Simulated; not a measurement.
Calculated with an electronic-structure code (gas phase, PBE0-D4/def2-TZVP geometries, no zero-point term in ΔE). CCSD(T)/CBS adds triple-zeta CCSD(T) − MP2 to the extrapolated MP2 energy (def2 sets, frozen cores). Functionals use def2-TZVPP. Elements past krypton have def2 core potentials. For Ge, Te outer-core shells are correlated without core-valence functions, which leaves a few kJ/mol of doubt a bond. Scalar relativity is left out up to krypton. One conformer a species, not always the lowest.

Consider the redistribution: `OC[Te][GeH3]` + `FB[CH2][GeH3]` → `[GeH3][Te][GeH3]` + `OCCBF`.

(1) Is it downhill or uphill in electronic energy at CCSD(T)/CBS, and by how much? (An estimate is asked.)

(2) What do these levels give: r2SCAN-D4, PBE0-D4, ωB97X-V, ωB97M-V, PBE0, HF/def2-TZVPP, SCS-MP2/def2-TZVPP, CCSD/def2-TZVPP, CCSD(T)/def2-TZVPP, HF/def2-QZVPP, MP2/CBS(def2), CCSD/CBS(def2)? (Best estimate.)

Largest T1 diagnostic among the species: 0.012.

Answers

(1) The program gave: Downhill: ΔE = -0.70 eV.

(2) The program gave: r2SCAN-D4 -0.70, PBE0-D4 -0.76, ωB97X-V -0.78, ωB97M-V -0.77, PBE0 -0.76, HF/def2-TZVPP -0.94, SCS-MP2/def2-TZVPP -0.71, CCSD/def2-TZVPP -0.74, CCSD(T)/def2-TZVPP -0.70, HF/def2-QZVPP -0.94, MP2/CBS(def2) -0.70, CCSD/CBS(def2) -0.74 eV.

In def2-TZVPP, CCSD(T) changes the Hartree–Fock value by +0.24 eV (the triples alone add +0.04 eV) and MP2 changes it by +0.23 eV. From PBE to PBE0 (25 % exact exchange), in def2-TZVPP and without D4, ΔE moves by −0.10 eV.

Wall-clock times of runs on species here (9 to 11 atoms): PBE0-D4/def2-TZVPP single point (4 runs), 1.7 to 3.7 s each; B97M-V/def2-TZVPP single point (2 runs), 4.3 to 8.5 s each; MP2/def2-QZVPP single point (4 runs), 13 to 25 s each; PBE0-D4/def2-TZVP vibrational analysis (2 runs), 1.7 to 2.4 min each. They ran on 4 threads of various AMD EPYC and Intel Xeon processors (where recorded). Some hosts were shared with other jobs. The program was a development build.
